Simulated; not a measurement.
One change: `[NH2][Y]([NH2])[F]` becomes `[NH2][Sc]([NH2])[F]`.

PBE0-D4/def2-TZVP geometries, multiplicity 1. Each molecule was computed in one conformer, which needn't be the lowest.

Elements past krypton have def2 core potentials. Scalar relativity is left out up to krypton.

```tsv
property	`[NH2][Y]([NH2])[F]`
HOMO energy (ωB97M-V/def2-TZVPP) / eV	-9.10
HOMO energy (B3LYP/def2-TZVPP) / eV	-6.51
LUMO energy (B3LYP/def2-TZVPP) / eV	-1.82
HOMO–LUMO gap (PBE/def2-TZVPP) / eV	3.19
zero-point energy (PBE0-D4/def2-TZVP) / kJ/mol	131.3
LUMO energy (PBE0/def2-TZVPP) / eV	-1.48
```

Task: What does the change do to each property? (Best estimate.)

Result: The calculation gave: 
| property | `[NH2][Sc]([NH2])[F]` | shift |
| --- | --- | --- |
| HOMO energy (ωB97M-V/def2-TZVPP) / eV | -9.48 | -0.38 |
| HOMO energy (B3LYP/def2-TZVPP) / eV | -6.87 | -0.36 |
| LUMO energy (B3LYP/def2-TZVPP) / eV | -1.83 | -0.01 |
| HOMO–LUMO gap (PBE/def2-TZVPP) / eV | 3.42 | 0.23 |
| zero-point energy (PBE0-D4/def2-TZVP) / kJ/mol | 133.4 | 2.1 |
| LUMO energy (PBE0/def2-TZVPP) / eV | -1.46 | 0.02 |

B3LYP here is the variant with VWN-RPA as its local correlation; programs differ in this.

Wall times of runs on species here (8 atoms): PBE0-D4/def2-TZVPP single point (2 runs), 2.1 to 3.4 s each; B97M-V/def2-TZVPP single point (2 runs), 7 to 9 s each; PBE0-D4/def2-TZVP relaxation (2 runs), 21 to 28 s each; PBE0-D4/def2-TZVP vibrational analysis (2 runs), 65 s to 1.9 min each. They ran on 2 to 4 threads (processor not recorded). The program was a development build.
